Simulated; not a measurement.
Correlation energies of C₃H₉InSi (`C=[CH][In]([CH3])[SiH3]`) by basis set

| atom | x (Å) | y (Å) | z (Å) |
| --- | --- | --- | --- |
| C1 | -2.123 | -0.908 | -1.351 |
| C2 | -1.631 | 0.271 | -0.972 |
| In3 | 0.194 | 0.417 | 0.145 |
| C4 | 0.934 | 2.361 | 0.719 |
| Si5 | 1.384 | -1.798 | 0.727 |
| H6 | -3.047 | -1.001 | -1.921 |
| H7 | -1.626 | -1.846 | -1.113 |
| H8 | -2.192 | 1.162 | -1.254 |
| H9 | 1.076 | 2.978 | -0.171 |
| H10 | 1.879 | 2.296 | 1.258 |
| H11 | 0.199 | 2.860 | 1.355 |
| H12 | 2.769 | -1.823 | 0.171 |
| H13 | 0.678 | -3.002 | 0.203 |
| H14 | 1.506 | -1.967 | 2.204 |

Total charge 0; spin multiplicity 1. Correlated methods include outer-core shells of In, which these sets cover unevenly. In takes the def2 core potential. The geometry is a stationary point of PBE0-D4/def2-TZVP. It is one conformer, not always the lowest. Frozen core, restricted reference.

```
     basis     HF (Eh)  MP2 corr.
  def2-SVP  -596.75592   -0.60508
def2-TZVPP  -596.99681   -0.92683
def2-QZVPP  -597.01234   -1.15531
```

Question: Estimate the CCSD correlation energy and the (T) correction in each basis where they were run (hartree).

Answer: 
| basis | CCSD corr. | (T) |
| --- | --- | --- |
| def2-SVP | -0.67640 | -0.02295 |

Wall-clock times of runs on this molecule (14 atoms): PBE0-D4/def2-SVP single point, 1.6 s; PBE0-D4/def2-TZVPP single point, 5.5 s; MP2/def2-TZVPP single point, 7 s; MP2/def2-QZVPP single point, 38 s; PBE0-D4/def2-TZVP relaxation, 1.7 min; PBE0-D4/def2-TZVP vibrational analysis, 5.5 min. They ran on 4 threads of Intel Xeon Platinum 8259CL. The hosts were shared, and the program was a development build.
